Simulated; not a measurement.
Question: Species: the protactinium ion Pa2+. Configuration: [Rn] 5f2 6d1. Calculated with a radial shooting solver on a logarithmic mesh with Libxc functionals: Dirac Kohn-Sham, PBE, spin-unpolarised, spherical densities, point nucleus; open shells are shared between the two j in proportion to 2j + 1. Some entries of the table are withheld. Estimate them.

orbital      occ.  eigenvalue (eV)  <r^2> (bohr^2)  r(max) (bohr)
1s1/2           2        -112806.8       0.0002695       0.008271
2s1/2           2        -20989.27        0.003980        0.04933
2p1/2           2        -20227.04             (1)        0.03532
2p3/2           4        -16599.43             (2)        0.04413
3s1/2           2        -5286.832         0.02575         0.1392
3p1/2           2        -4941.723         0.02317         0.1290
3p3/2           4        -4108.299         0.02932         0.1465
3d3/2           4        -3561.909             (3)         0.1128
3d5/2           6        -3391.949             (4)         0.1174
4s1/2           2        -1346.227          0.1198         0.3101
4p1/2           2        -1191.497          0.1198         0.3062
4p3/2           4        -975.4708          0.1476         0.3404
4d3/2           4        -729.0546          0.1476         0.3284
4d5/2           6        -689.2316          0.1566         0.3383
4f5/2           6        -365.7369          0.1518         0.2888
4f7/2           8        -355.4724          0.1563         0.2931
5s1/2           2        -306.0607          0.5210         0.6473
5p1/2           2        -246.6917          0.5688         0.6672
5p3/2           4        -196.4537          0.7021         0.7390
5d3/2           4        -109.8424          0.9030         0.8026
5d5/2           6        -102.4378          0.9617         0.8264
6s1/2           2         -58.2535           2.551          1.387
6p1/2           2              (5)             (6)          1.518
6p3/2           4              (7)             (8)          1.710
5f5/2    0.857143         -15.3388           2.875            (9)
5f7/2     1.14286         -14.6163           3.053           (10)
6d3/2         0.4         -14.3589           8.648          2.292
6d5/2         0.6         -13.7174           9.319          2.381

Answer: 
(1) 2p1/2 <r^2> (bohr^2): 0.002751
(2) 2p3/2 <r^2> (bohr^2): 0.003918
(3) 3d3/2 <r^2> (bohr^2): 0.02203
(4) 3d5/2 <r^2> (bohr^2): 0.02367
(5) 6p1/2 eigenvalue (eV): -41.3026
(6) 6p1/2 <r^2> (bohr^2): 3.208
(7) 6p3/2 eigenvalue (eV): -33.0805
(8) 6p3/2 <r^2> (bohr^2): 4.120
(9) 5f5/2 r(max) (bohr): 1.102
(10) 5f7/2 r(max) (bohr): 1.125

Time and hardware: the run behind this took 0.26 s of wall time on one thread (processor not recorded).
